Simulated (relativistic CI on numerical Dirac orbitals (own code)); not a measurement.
**Energy levels of Mc¹⁰³⁺**

Calculated at this level of theory: Dirac-Coulomb-Breit CI, orbitals from a KLI potential per configuration, model QED, unscaled Slater integrals (own radial code, finite nucleus).

CI space (outside the closed core [Ne]): 3s2, 3s 3p, 3p2, 3s 3d, 3d2, 3p 3d, 3p 4s, 3s 4s, 3d 4s, 3s 4p, 3s 4d, 3s 4f, 3s 5s, 3s 5p, 4s2, 3s 5d. Levels of other configurations are missing.

```csv
No.,Configuration,Term,J,E (10³ cm⁻¹),%,Landé g,Lifetime (s),jj configuration (%)
1,3s2,1S,0,0.0,99,,,closed (99)
2,3s 3p,3P°,0,2162.0,100,,,3s 3p1/2 (100)
3,3s 3p,3P°,1,2407.2,68,1.281,2.43e-11,3s 3p1/2 (100)
4,3p2,3P,0,5181.6,67,,3.82e-12,3p1/2^2 (99)
5,3s 3p,3P°,2,30936.4,100,1.458,4.56e-12,3s 3p3/2 (100)
6,3s 3p,1P°,1,31457.0,68,1.128,3.63e-15,3s 3p3/2 (100)
7,3p2,1D,2,33586.9,46,1.100,4.03e-14,3p1/2 3p3/2 (70)
8,3p2,3P,1,33695.2,99,1.459,5.13e-15,3p1/2 3p3/2 (99)
9,3s 3d,3D,1,33934.1,99,0.475,5.79e-15,3s 3d3/2 (99)
10,3s 3d,3D,2,34242.1,47,1.087,2.93e-15,3s 3d3/2 (70)
11,3p 3d,3F°,2,36218.0,75,0.723,5.18e-12,3p1/2 3d3/2 (100)
12,3p 3d,3D°,1,36810.9,50,0.800,4.70e-15,3p1/2 3d3/2 (100)
13,3s 3d,3D,3,38961.3,100,1.295,2.85e-13,3s 3d5/2 (100)
14,3s 3d,1D,2,39208.7,63,1.031,1.71e-13,3s 3d5/2 (99)
15,3p 3d,3P°,2,41581.8,48,1.258,2.63e-13,3p1/2 3d5/2 (100)
16,3p 3d,3F°,3,41638.5,46,1.073,2.98e-13,3p1/2 3d5/2 (100)
17,3p2,3P,2,62563.7,66,1.294,2.44e-15,3p3/2^2 (100)
18,3p2,1S,0,62854.1,67,,2.46e-15,3p3/2^2 (100)
19,3p 3d,3D°,2,65244.9,53,1.024,2.75e-15,3p3/2 3d3/2 (100)
20,3p 3d,3F°,3,65369.0,53,1.035,2.85e-15,3p3/2 3d3/2 (100)
21,3p 3d,3P°,1,65388.2,55,1.040,2.74e-15,3p3/2 3d3/2 (100)
22,3p 3d,3P°,0,65397.4,100,,2.72e-15,3p3/2 3d3/2 (100)
23,3d2,3F,2,68086.8,69,0.755,3.16e-15,3d3/2^2 (100)
24,3d2,3P,0,68493.6,62,,3.06e-15,3d3/2^2 (100)
25,3p 3d,3F°,4,70123.6,100,1.214,5.04e-15,3p3/2 3d5/2 (100)
26,3p 3d,1D°,2,70285.1,45,1.183,4.79e-15,3p3/2 3d5/2 (100)
27,3p 3d,3D°,3,70520.2,69,1.197,4.85e-15,3p3/2 3d5/2 (100)
28,3p 3d,1P°,1,70709.1,61,1.059,4.65e-15,3p3/2 3d5/2 (100)
29,3d2,3F,3,73066.9,100,1.048,6.22e-15,3d3/2 3d5/2 (100)
30,3d2,3P,2,73227.3,50,1.135,6.05e-15,3d3/2 3d5/2 (100)
31,3d2,1G,4,73257.7,78,1.019,6.38e-15,3d3/2 3d5/2 (100)
32,3d2,3P,1,73329.4,100,1.469,5.97e-15,3d3/2 3d5/2 (100)
33,3d2,3F,4,78163.2,78,1.161,1.43e-13,3d5/2^2 (100)
34,3d2,1D,2,78324.1,48,1.169,1.28e-13,3d5/2^2 (100)
35,3d2,1S,0,78705.7,62,,9.29e-14,3d5/2^2 (100)
36,3s 4s,3S,1,82337.1,100,1.958,1.37e-15,3s 4s (100)
37,3s 4s,1S,0,82604.7,100,,1.40e-15,3s 4s (100)
38,3s 4p,3P°,0,83460.3,100,,4.46e-15,3s 4p1/2 (100)
39,3s 4p,3P°,1,83471.1,67,1.290,1.52e-15,3s 4p1/2 (100)
40,3p 4s,3P°,0,84901.4,100,,1.76e-15,3p1/2 4s (100)
41,3p 4s,3P°,1,84921.9,67,1.290,1.54e-15,3p1/2 4s (100)
42,3s 4p,3P°,2,95058.8,100,1.471,7.30e-15,3s 4p3/2 (100)
43,3s 4p,1P°,1,95135.2,67,1.154,4.80e-15,3s 4p3/2 (100)
44,3s 4d,3D,1,96160.9,100,0.487,1.68e-15,3s 4d3/2 (100)
45,3s 4d,3D,2,96166.6,61,1.071,1.67e-15,3s 4d3/2 (100)
```

Energies count from the lowest computed level; ° marks odd parity; lifetimes are radiative, by E1, M1, E2, M2 decay to levels of this space only; some are left blank where a channel outside the calculation adds to the decay or the decay crosses a small, uncertain gap. Filled j subshells are mostly left out of the jj labels.

The mean weight of the leading LS term, summed over parents, in these 45 levels is 74 %, and that of the leading jj configuration (from the same eigenvectors) 98 %, so jj coupling describes them better and the LS labels are nominal.

At this charge energies of transitions that change n are usually good to better than 1 %, and those within a shell (Δn = 0) to a few per cent.

LS names give the leading component of a level, which can be under half, so a name can repeat, a term be missing and a line seem to break the LS rules.

Timing: the run behind this took 0.84 s of wall time on one thread (processor not recorded).
